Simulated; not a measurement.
System: H$_{5}$Si$_{2}$OF, charge 0, singlet. H5Si2OF (SMILES [SiH3]O[SiH2]F).
B3LYP-D3(BJ)/def2-TZVP minimum from the program:
```
O
Si 1 1.6188
F 2 1.6008 1 109.56
Si 1 1.6440 2 150.38 3 64.55
H 2 1.4711 3 107.69 1 -118.21
H 2 1.4746 5 113.19 3 118.08
H 4 1.4774 1 108.10 2 152.26
H 4 1.4783 7 109.95 1 -119.54
H 4 1.4810 7 109.79 8 -120.68
```

Atomisation energy term by term, kcal/mol (programs: the program). Radicals and triplets start from unrestricted determinants; spin-orbit coupling is neglected. Correlated methods leave the cores frozen. Rows without X2C or -DK are non-relativistic. CBS(X,Y): correlation extrapolated as X^-3, Hartree-Fock from the larger set. A bracket is a step between two methods taken in the basis named. '+ core + X2C': CCSD(T) terms for core correlation (cc-pwCVTZ, 1s frozen past Ne) and scalar relativity (cc-pVTZ-DK). Where a partner has so few electrons that a lower coupled-cluster level is exact, that level stands in.

```
term                                                basis  kcal/mol
-----------------------  --------------------------------  --------
Hartree-Fock                                  cc-pV(Q+d)Z    582.15
CCSD correlation             CBS(cc-pV(T+d)Z,cc-pV(Q+d)Z)    174.89
(T)                          CBS(cc-pV(T+d)Z,cc-pV(Q+d)Z)      8.64
CCSDT(Q) - CCSD(T)                            cc-pV(D+d)Z      0.52
core correlation                                cc-pwCVTZ      0.03
scalar relativity                         X2C, cc-pVTZ-DK     -2.07
minus zero-point energy  B3LYP-D3(BJ)/def2-TZVP, harmonic    -31.69
sum: D0                                                       732.5
```
